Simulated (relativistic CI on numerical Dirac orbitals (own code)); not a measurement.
**At³⁸⁺: q coefficients and field-shift factors**

These numbers are calculated, not measured: Dirac-Coulomb-Breit CI, orbitals from a KLI potential per configuration, derivatives by finite differences, unscaled Slater integrals, QED left out (own radial code, finite nucleus).

CI space (outside the closed core [Ar] 3d10): 4s2 4p6 4d10 4f, 4s2 4p6 4d9 4f2, 4s2 4p6 4d10 5s, 4s2 4p5 4d10 4f2, 4s2 4p6 4d10 5p, 4s 4p6 4d10 4f2, 4s2 4p6 4d10 5d, 4s2 4p6 4d9 4f 5s. Levels of other configurations are missing.

With x = (α/α₀)² − 1 an excitation energy changes as ω = ω₀ + qx; K = 2q/ω₀ is the relative enhancement. Terms are leading LS components, so labels can repeat. The field-shift factor is F = δν/δ⟨r²⟩ for the transition from the lowest level.

Lowest level 4s2 4p6 4d10 4f 2F°_5/2.

```tsv
Level	ω₀ (cm⁻¹)	q (cm⁻¹)	K	F (GHz/fm²)
4s2 4p6 4d10 4f 2F°_7/2	75164	70700	1.88	4.94
4s2 4p6 4d9 4f2 4F_3/2	1993945	18940	0.019	49.2
4s2 4p6 4d9 4f2 4F_5/2	1998156	13430	0.0134	49.3
4s2 4p6 4d9 4f2 4G_7/2	2021103	15900	0.0157	49.8
4s2 4p6 4d9 4f2 2K_13/2	2042203	5961	0.00584	49.7
4s2 4p6 4d9 4f2 4H_9/2	2052384	12410	0.0121	49.7
4s2 4p6 4d9 4f2 4D_5/2	2055909	16880	0.0164	50.4
4s2 4p6 4d9 4f2 4I_11/2	2067476	8790	0.0085	50
4s2 4p6 4d9 4f2 4F_7/2	2068147	75200	0.0727	53.7
4s2 4p6 4d9 4f2 4D_3/2	2076797	26300	0.0253	50.9
4s2 4p6 4d9 4f2 4G_7/2	2084800	20470	0.0196	51
4s2 4p6 4d9 4f2 4F_9/2	2085051	84050	0.0806	54.5
4s2 4p6 4d9 4f2 4F_5/2	2093468	81200	0.0776	54.2
```

At this charge energies of transitions that change n are usually good to better than 1 %, and those within a shell (Δn = 0) to a few per cent.
